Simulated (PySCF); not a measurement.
Isomers of C8H11P.

All values: PBE0/pcSseg-1 (PySCF) at PBE0-D3(BJ)/def2-SVP geometries, gas phase, one conformer each.

Question: Rank by the lowest Hirshfeld charge on any atom, lowest value first.
A. `[CH2:1]=[CH:2][c:3]1[cH:4][pH:5][c:6]([CH3:7])[c:8]1[CH3:9]` with C1–C2–C3–C4 -28°
B. `[CH:1]#[C:2][CH2:3][P@@:4]1(=[CH2:5])[CH:6]=[C:7]1[CH2:8][CH3:9]` with C2–C3–P4–C5 164°, C6–C7–C8–C9 3°
C. `[CH3:1][PH:2][c:3]1[cH:4][cH:5][c:6]([CH3:7])[cH:8][cH:9]1` with C1–P2–C3–C4 79°
D. `[CH3:1][CH:2]=[C:3]=[P:4][C:5]1=[CH:6][CH2:7][CH2:8][CH2:9]1` with C3–P4–C5–C6 177°, C5–C6–C7–C8 -14°, C6–C7–C8–C9 21°, C7–C8–C9–C5 -21°, P4–C5–C9–C8 -169°

Answer: B (-0.319 e), C (-0.165 e), A (-0.118 e), D (-0.107 e).

Question: Rank by the lowest IAO charge on any atom, highest value first.
A. `[CH2:1]=[CH:2][c:3]1[cH:4][pH:5][c:6]([CH3:7])[c:8]1[CH3:9]` with C1–C2–C3–C4 -28°
B. `[CH2:1]=[CH:2][P:3]1[CH:4]=[CH:5][CH:6]([CH3:7])[CH:8]=[CH:9]1` with C1–C2–P3–C4 129°, C2–P3–C4–C5 120°, C4–C5–C6–C7 110°, C5–C6–C8–C9 16°, C2–P3–C9–C8 -120°
C. `[CH:1]#[C:2][CH2:3][P@@:4]1(=[CH2:5])[CH:6]=[C:7]1[CH2:8][CH3:9]` with C2–C3–P4–C5 164°, C6–C7–C8–C9 3°
D. `[CH3:1][PH:2][c:3]1[cH:4][cH:5][c:6]([CH3:7])[cH:8][cH:9]1` with C1–P2–C3–C4 79°

Answer: B (-0.403 e), A (-0.422 e), D (-0.596 e), C (-0.934 e).

Question: Rank by HOMO energy, highest first.
A. `[CH2:1]=[CH:2][P:3]1[CH:4]=[CH:5][CH:6]([CH3:7])[CH:8]=[CH:9]1` with C1–C2–P3–C4 129°, C2–P3–C4–C5 120°, C4–C5–C6–C7 110°, C5–C6–C8–C9 16°, C2–P3–C9–C8 -120°
B. `[CH3:1][CH:2]=[C:3]=[P:4][C:5]1=[CH:6][CH2:7][CH2:8][CH2:9]1` with C3–P4–C5–C6 177°, C5–C6–C7–C8 -14°, C6–C7–C8–C9 21°, C7–C8–C9–C5 -21°, P4–C5–C9–C8 -169°
C. `[CH:1]#[C:2][CH2:3][P@@:4]1(=[CH2:5])[CH:6]=[C:7]1[CH2:8][CH3:9]` with C2–C3–P4–C5 164°, C6–C7–C8–C9 3°
D. `Cc1cpcc(C)c1C`

Answer: C (-5.08 eV), A (-6.18 eV), B (-6.39 eV), D (-6.66 eV).

All values together:

```
              SMILES  μ (D)  HOMO (eV)  LUMO (eV)  lowest IAO charge (e)  highest IAO charge (e)  lowest Hirshfeld charge (e)  highest Hirshfeld charge (e)
       Cc1cpcc(C)c1C   2.74      -6.66      -1.21             -0.418 (C)              +0.359 (P)                   -0.119 (C)                    +0.065 (P)
       CPc1ccc(C)cc1   1.72      -6.63      -0.54             -0.596 (C)              +0.352 (P)                   -0.165 (C)                    +0.107 (P)
C#CC[P@@]1(=C)C=C1CC   2.68      -5.08      -0.27             -0.934 (C)              +1.217 (P)                   -0.319 (C)                    +0.314 (P)
    C=CP1C=CC(C)C=C1   1.30      -6.18      -0.67             -0.403 (C)              +0.539 (P)                   -0.113 (C)                    +0.145 (P)
      CC=C=PC1=CCCC1   1.81      -6.39      -1.32             -0.410 (C)              +0.370 (P)                   -0.107 (C)                    +0.069 (P)
   C=Cc1c[pH]c(C)c1C   1.22      -6.17      -1.30             -0.422 (C)              +0.414 (P)                   -0.118 (C)                    +0.115 (P)
```

Conformers: `[CH3:1][PH:2][c:3]1[cH:4][cH:5][c:6]([CH3:7])[cH:8][cH:9]1` with C1–P2–C3–C4 79°; `[CH:1]#[C:2][CH2:3][P@@:4]1(=[CH2:5])[CH:6]=[C:7]1[CH2:8][CH3:9]` with C2–C3–P4–C5 164°, C6–C7–C8–C9 3°; `[CH2:1]=[CH:2][P:3]1[CH:4]=[CH:5][CH:6]([CH3:7])[CH:8]=[CH:9]1` with C1–C2–P3–C4 129°, C2–P3–C4–C5 120°, C4–C5–C6–C7 110°, C5–C6–C8–C9 16°, C2–P3–C9–C8 -120°; `[CH3:1][CH:2]=[C:3]=[P:4][C:5]1=[CH:6][CH2:7][CH2:8][CH2:9]1` with C3–P4–C5–C6 177°, C5–C6–C7–C8 -14°, C6–C7–C8–C9 21°, C7–C8–C9–C5 -21°, P4–C5–C9–C8 -169°; `[CH2:1]=[CH:2][c:3]1[cH:4][pH:5][c:6]([CH3:7])[c:8]1[CH3:9]` with C1–C2–C3–C4 -28°.

Run times: 6 timed runs behind this (PBE0/pcSseg-1 NMR shielding; inputs of 20 atoms) took 30 to 72 s of wall time each (median 42 s), on one thread of various Arm Neoverse and Intel Xeon processors (where recorded). Some hosts were shared, so the times are rough.
